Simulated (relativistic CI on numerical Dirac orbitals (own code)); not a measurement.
Calculated at this level of theory: Dirac-Coulomb-Breit CI, KLI orbitals optimised for each configuration, model QED, unscaled Slater integrals (own radial code, finite nucleus).

The strongest absorption lines from the ground level of an ion, among the configurations computed and to levels below about 50600 eV (vacuum wavelength in Å, gf): 0.2657 (0.00015), 0.2692 (0.038), 0.2787 (0.059), 0.3319 (0.096), 0.3676 (0.003), 0.3698 (0.26), 0.9380 (0.62), 41.926 (0.0031).

(1) Which ion is it?
A. Fl CXIII
B. Fl CXI
C. Fl CIX
D. Cm XCIII

## Answers

(1) B. Fl CXI has 4 electrons and the ground level 2s² ¹S0; the strongest line goes to 2s2p ¹P°1. The pattern of lines fixes the number of electrons, and along that sequence the line energies rise steadily with the charge (about as its square where n changes within one kind of shell, about linearly where n is kept but much faster in heavy ions where fine structure, which grows about as Z⁴, sets the gap, and irregularly where shells cross), which fixes Z. Configurations outside the model, such as inner-shell arrays, can give stronger lines. At this charge energies of transitions that change n are usually good to better than 1 %, and those within a shell (Δn = 0) to a few per cent.

LS names give the leading component of a level, which can be under half, so a name can repeat, a term be missing and a line seem to break the LS rules.

Time and hardware: the run behind this took 0.46 s of wall time on one thread (processor not recorded).
